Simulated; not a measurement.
Kinetic energies: the exact non-interacting value of the Kohn-Sham orbitals and orbital-free approximations, as 100 (|E| - |E exact|)/|E exact|, negative where the magnitude is too small. Species: Ba [Xe] 6s2; P3+ [Ne] 3s2; N4+ [He] 2s1; C4+ [He]; Fr [Rn] 7s1. Method: non-relativistic Kohn-Sham, PBE, spin-polarised, spherical densities, point nucleus; computed with a radial shooting solver on a logarithmic mesh with Libxc functionals. Every spin shell is full or empty, so the densities are truly spherical. Functionals are evaluated on that one density, not self-consistently.

functional            Ba      P3+      N4+      C4+       Fr
exact (hartree)  7883.04  338.490  48.2656  32.2982  22474.8
Thomas-Fermi       -5.15    -7.43    -9.93    -8.97    -4.48
von Weizsacker    -59.95   -37.46    -5.86    0.00   -65.59
TF + vW           +34.90   +55.11   +84.21   +91.03   +29.93
TF + vW/9          -0.70    -0.48    +0.53    +2.14    -0.65
APBEK              +0.08    +0.32    +0.29    +1.55    +0.06
revAPBEK           +0.25    +0.70    +1.12    +2.44    +0.19
Pearson            -0.92    -1.64    -3.96    -2.86    -0.80
PG1               +14.37   +25.85   +48.32   +54.33   +12.02

Timing: 5 timed runs behind this took 0.08 to 0.35 s of wall time each (median 0.14 s), on one thread (processor not recorded).
